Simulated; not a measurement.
Question: Isoelectronic series with 18 electrons, all held in the configuration [Ar], which need not be the ground one along the series. Method: Dirac Kohn-Sham, LDA (Slater exchange, Perdew-Wang correlation), spin-unpolarised, spherical densities, point nucleus; computed with a radial shooting solver on a logarithmic mesh with Libxc functionals. Total energies (hartree) and orbital eigenvalues (eV):

| ion | E (hartree) | 3p3/2 | 3p1/2 | 3s1/2 |
|---|---|---|---|---|
| Ar | -527.81139 | -10.3241 | -10.5035 | -24.2613 |
| Sc3+ | -760.66839 | -64.4472 | -64.9981 | -86.1906 |
| Cr6+ | -1038.84543 | -148.1357 | -149.3998 | -178.1910 |
| Co9+ | -1362.59328 | -260.0343 | -262.5086 | -299.0003 |
| Zn12+ | -1732.30418 | -399.7507 | -404.1192 | -448.4149 |
| As15+ | -2148.46359 | -567.1537 | -574.3214 | -626.5355 |
| Kr18+ | -2611.63959 | -762.2206 | -773.3493 | -833.6104 |
| Mo24+ | -3681.72624 | -1235.518 | -1259.280 | -1336.086 |
| Rh27+ | -4290.19709 | -1513.914 | -1547.070 | -1632.412 |
| Cd30+ | -4948.81725 | -1820.292 | -1865.457 | -1959.536 |
| Sb33+ | -5658.61507 | -2154.786 | -2215.066 | -2318.108 |
| Xe36+ | -6420.73489 | -2517.550 | -2596.604 | -2708.858 |
| La39+ | -7236.4492 | -2908.752 | -3010.864 | -3132.605 |
| Nd42+ | -8107.1729 | -3328.576 | -3458.732 | -3590.268 |
| Eu45+ | -9034.4800 | -3777.223 | -3941.200 | -4082.869 |
| Dy48+ | -10020.1243 | -4254.907 | -4459.375 | -4611.554 |
| Tm51+ | -11066.0627 | -4761.859 | -5014.497 | -5177.603 |
| Hf54+ | -12174.4847 | -5298.324 | -5607.955 | -5782.451 |
| Re57+ | -13347.8470 | -5864.563 | -6241.307 | -6427.711 |
| Pt60+ | -14588.9160 | -6460.852 | -6916.309 | -7115.197 |
| Tl63+ | -15900.8206 | -7087.484 | -7634.945 | -7846.962 |
| Po66+ | -17287.1171 | -7744.763 | -8399.465 | -8625.338 |

Estimate the row of Fr69+.

Answer: E (hartree) -18751.8708; 3p3/2 -8433.011; 3p1/2 -9212.437; 3s1/2 -9452.985.

Run times: 23 timed runs behind this took 0.04 to 0.05 s of wall time each (median 0.05 s), on one thread (processor not recorded).
